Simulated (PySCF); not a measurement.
These compounds are isomers of formula C5H8P2Si.

A. `C1([SiH3])=CP=C(C)C=P1`
B. `InChI=1S/C5H8P2Si/c1-4-2-6-5(8)7-3-4/h2-3H,1,8H3`
C. `c1c(C)pc([SiH3])pc1`
D. `InChI=1S/C5H8P2Si/c1-4-2-6-3-7-5(4)8/h2-3H,1,8H3`
E. `InChI=1S/C5H8P2Si/c1-4-5(8)7-3-2-6-4/h2-3H,1,8H3`

Spectrum 1. 1H NMR (300 MHz, computed): δ 9.77 (m, 1H), 9.54 (m, 1H), 4.86 (m, 3H), 3.19 (m, 3H). 13C{1H} NMR (computed): δ 188.9 (C), 172.4 (C), 170.4 (CH), 163.5 (CH), 31.7 (CH3).

Spectrum 2. 1H NMR (300 MHz, computed): δ 10.78 (m, 1H), 9.19 (m, 1H), 4.83 (m, 3H), 2.89 (s, 3H). 13C{1H} NMR (computed): δ 192.0 (CH), 167.2 (C), 160.8 (CH), 152.4 (C), 32.8 (CH3).

Spectrum 3. 1H NMR (300 MHz, computed): δ 9.47 (m, 1H), 8.32 (m, 1H), 4.99 (m, 3H), 3.05 (m, 3H). 13C{1H} NMR (computed): δ 206.1 (C), 177.6 (C), 162.3 (CH), 137.7 (CH), 29.3 (CH3).

Spectrum 4. 1H NMR (300 MHz, computed): δ 10.05 (m, 1H), 9.71 (m, 1H), 4.86 (m, 3H), 3.03 (m, 3H). 13C{1H} NMR (computed): δ 181.3 (C), 175.8 (CH), 169.4 (C), 166.1 (CH), 30.2 (CH3).

Spectrum 5. 1H NMR (300 MHz, computed): δ 9.21 (m, 2H), 5.00 (m, 3H), 2.75 (s, 3H). 13C{1H} NMR (computed): δ 198.5 (C), 162.0 (CH), 145.0 (C), 31.2 (CH3).

Theoretical values (PySCF 2.14): σ from GIAO-PBE0/pcSseg-1, GFN2-xTB structure. No relativistic terms, one computed conformer, fast rotation and ring inversion assumed for equivalent nuclei, gas phase.

Chemical shifts δ = σref − σ; TMS for 1H (31.72 ppm), 13C (186.93 ppm), all at this level. Splittings of carbon signals by F and P are missing where no couplings were computed. Where no couplings were computed, multiplicities follow the n + 1 count of equivalent neighbours, and m marks all less simple cases (inequivalent or close neighbours, rings, F or P nearby). Shifts are as computed. Against solution values, carbons near 30 ppm lie about +3 ppm off and those near 130 ppm about +5 ppm. Of 1211 compounds with measured shifts, 218 miss one by over three times the rms of a fit or turn the order of signals round; such compounds aren't used in these exercises.

Match each spectrum to its structure.

Results:

1–E, 2–D, 3–C, 4–A, 5–B.

- Spectrum 1 (E): 5 13C signals; δC 31.7 is a methyl carbon on an aromatic ring; δH 9.77 is the hydrogen on an aromatic CH.
- Spectrum 2 (D): 5 13C signals; δC 32.8 is a methyl carbon on an aromatic ring; δH 10.78 is the hydrogen on an aromatic CH.
- Spectrum 3 (C): 5 13C signals; δC 137.7 is an aromatic CH; δC 29.3 is a methyl carbon on an aromatic ring.
- Spectrum 4 (A): 5 13C signals; δC 30.2 is a methyl carbon on an aromatic ring; δH 10.05 is the hydrogen on an aromatic CH.
- Spectrum 5 (B): 4 13C signals; δC 31.2 is a methyl carbon on an aromatic ring; δH 9.21 is the hydrogen on an aromatic CH.

Cost: 5 timed runs behind this (PBE0/pcSseg-1 NMR shielding; inputs of 16 atoms) took 22 to 97 s of wall time each (median 32 s), on one thread of Arm Neoverse V1 (where recorded). Some hosts were shared, so the times are rough.
